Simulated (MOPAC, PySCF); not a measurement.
Constitutional and geometric isomers with formula CH7B2N. All species are isolated molecules in the gas phase. One relaxed conformer stands for each flexible species; it need not be the lowest. Strings in code marks are SMILES.

Quantity: vertical ionisation energy (energy after one electron is removed minus that of the parent at the parent's geometry), in eV.

Level 1: ωB97X-D3(BJ)/def2-TZVP // B3LYP-D3(BJ)/def2-TZVP (PySCF)
Level 2: B3LYP/6-31G* // B3LYP-D3(BJ)/def2-TZVP (PySCF)
Level 3: minus the HOMO energy of PM7 // B3LYP-D3(BJ)/def2-TZVP (MOPAC)
Level 4: HF/6-31G* // B3LYP-D3(BJ)/def2-TZVP (PySCF)

| species | level 1 | level 2 | level 3 | level 4 |
|---|---|---|---|---|
| `BC(B)N` | 9.44 | 9.10 | 9.16 | 7.92 |
| `BBCN` | 9.15 | 8.67 | 9.33 | 7.88 |
| `BCNB` | 10.08 | 9.76 | 10.04 | 8.59 |
| `BBNC` | 10.07 | 9.70 | 9.91 | 9.57 |
| `BNBC` (B–N–B–C torsion 180°) | 11.60 | 10.97 | 11.24 | 10.92 |
| `BCBN` | 10.80 | 10.21 | 10.53 | 10.15 |
| `CBBN` (C–B–B–N torsion 93°) | 9.93 | 9.51 | 9.63 | 9.19 |
| `BN(B)C` | 10.97 | 10.77 | 10.74 | 9.49 |
